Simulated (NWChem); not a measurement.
System meant: C$_{2}$H$_{4}$AgF; SMILES of its parts C=C.[F][Ag]

Here is an NWChem input.

```
start job
memory heap 200 mb stack 900 mb global 1100 mb
geometry units angstroms noautoz
  Ag     0.000000     0.000000     0.207196
  F      0.000000     0.000000     2.157150
  C      0.000000    -0.683959    -1.898271
  C      0.000000     0.683959    -1.898271
  H      0.930763    -1.251191    -1.998110
  H     -0.930763    -1.251191    -1.998110
  H     -0.930763     1.251191    -1.998110
  H      0.930763     1.251191    -1.998110
end
basis spherical
  Ag library def2-svp
  F library def2-svp
  C library def2-svp
  H library def2-svp
end
ecp
  Ag library def2-ecp
end
dft
  xc xpbe96 cpbe96
  iterations 4
  mulliken
end
task dft energy
```

End of the output:

```
    Atom       Charge   Shell Charges
 -----------   ------   -------------------------------------------------------
    1 Ag  19    19.37   0.00  0.95  1.00  0.53  0.49  5.61  0.77  0.86  7.33  1.82  0.00
    2 F    9     7.23   1.98  1.03  0.81  1.89  1.52  0.00
    3 C    6     6.64   1.97  0.61  0.30  2.29  1.37  0.10
    4 C    6     6.64   1.97  0.61  0.30  2.29  1.37  0.10
    5 H    1     1.03   0.63  0.29  0.11
    6 H    1     1.03   0.63  0.29  0.11
    7 H    1     1.03   0.63  0.29  0.11
    8 H    1     1.03   0.63  0.29  0.11

 center of mass
 --------------
 x =   0.00000000 y =   0.00000000 z =   0.15935535

 moments of inertia (a.u.)
 ------------------
         758.926915217014           0.000000000000           0.000000000000
           0.000000000000         708.768752092137           0.000000000000
           0.000000000000           0.000000000000          75.101296400427

     Multipole analysis of the density
     ---------------------------------

     L   x y z        total         alpha         beta         nuclear
     -   - - -        -----         -----         ----         -------
     0   0 0 0      0.000000    -22.000000    -22.000000     44.000000

     1   1 0 0     -0.000000     -0.000000     -0.000000      0.000000
     1   0 1 0     -0.000000     -0.000000     -0.000000      0.000000
     1   0 0 1     12.429686     12.291398     12.291398    -12.153111

     2   2 0 0    -44.064054    -28.219394    -28.219394     12.374734
     2   1 1 0     -0.000000     -0.000000     -0.000000      0.000000
     2   1 0 1      0.000000      0.000000      0.000000      0.000000
     2   0 2 0    -41.641966    -42.025096    -42.025096     42.408227
     2   0 1 1     -0.000000     -0.000000     -0.000000      0.000000
     2   0 0 2    -26.846454   -194.824025   -194.824025    362.801596

 ------------------------------------------------------------------------
 dft energy failed                                                                                  0
 ------------------------------------------------------------------------
 ------------------------------------------------------------------------
  current input line :
    27: task dft energy
 ------------------------------------------------------------------------
 ------------------------------------------------------------------------
 This type of error is most commonly associated with calculations not reaching convergence criteria
 ------------------------------------------------------------------------
 For more information see the NWChem manual at https://nwchemgit.github.io

0:dft energy failed:Received an Error in Communication
```

**Question.** Can this run be used? If not, why, and what is the fix?

**Answer.** The run did not converge; its last values are not results. Cause: the SCF was allowed too few iterations. This input runs:
```
start job
memory heap 200 mb stack 900 mb global 1100 mb
geometry units angstroms noautoz
  Ag     0.000000     0.000000     0.207196
  F      0.000000     0.000000     2.157150
  C      0.000000    -0.683959    -1.898271
  C      0.000000     0.683959    -1.898271
  H      0.930763    -1.251191    -1.998110
  H     -0.930763    -1.251191    -1.998110
  H     -0.930763     1.251191    -1.998110
  H      0.930763     1.251191    -1.998110
end
basis spherical
  Ag library def2-svp
  F library def2-svp
  C library def2-svp
  H library def2-svp
end
ecp
  Ag library def2-ecp
end
dft
  xc xpbe96 cpbe96
  iterations 150
  mulliken
end
task dft energy
```
It converges to -325.08259 Ha (PBE/def2-SVP with def2 effective core potentials on Ag).
